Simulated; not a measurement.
**Reading a saddle point**

A first-order saddle point of C2H7BO, closed shell, PBE0-D4/def2-TZVP, with one imaginary mode of 1565i cm⁻¹:

B1  (-1.290, 1.366, -1.079)
O2  (-0.541, 0.585, -0.315)
C3  (0.796, -0.956, -0.124)
C4  (0.786, -0.745, 1.254)
H5  (-0.059, 0.191, 0.879)
H6  (-1.962, 2.232, -0.574)
H7  (-1.297, 1.207, -2.276)
H8  (0.149, -1.686, -0.593)
H9  (1.540, -0.500, -0.764)
H10  (0.241, -1.442, 1.882)
H11  (1.638, -0.252, 1.710)
(Å)

Basis: def2-TZVPP and def2-QZVPP; cores frozen in the correlated methods. Extrapolation: Hartree–Fock as exp(−7.88 √X), correlation as X^−2.97.

Q: Which contacts change along the imaginary mode, and what lies on either side? (Judge from chemistry; the calculation decides.)

A: By the calculation: The step is C₂H₇BO ([BH2][O][CH2][CH3]) → BH₃O ([BH2][OH]) + C₂H₄ (C=C), with the molecules in contact on both sides. Shortening one way: O2–H5; lengthening the same way: O2–C3, C4–H5.
```csv
pair,one side (Å),saddle (Å),other side (Å)
O2–H5,2.65,1.35,0.97
O2–C3,1.42,2.05,3.31
C4–H5,1.09,1.31,2.38
```

Q: Which side is lower, and how far does the saddle lie above each? (Judge from chemistry; the value comes from the calculation.)

A: The calculation gives: The side with O2–C3, C4–H5 short is lower by 13.01 kcal/mol; the saddle lies 70.20 kcal/mol above it and 57.19 kcal/mol above the other (CCSD(T) at an estimated basis limit (MP2 extrapolated from triple and quadruple zeta, plus CCSD(T) − MP2 in triple zeta); electronic energies).

No T1 diagnostic of these runs exceeds 0.024.

Labels in which every atom is bracketed show which atoms are joined, not bond orders.

For scale, one of the runs: CCSD(T)/def2-TZVPP, 222 basis functions (an equivalent command: `dft run in.yaml --threads 4`). The run took 68 s on 4 CPU threads (shared host), with 3.7 GiB of host memory at its peak.
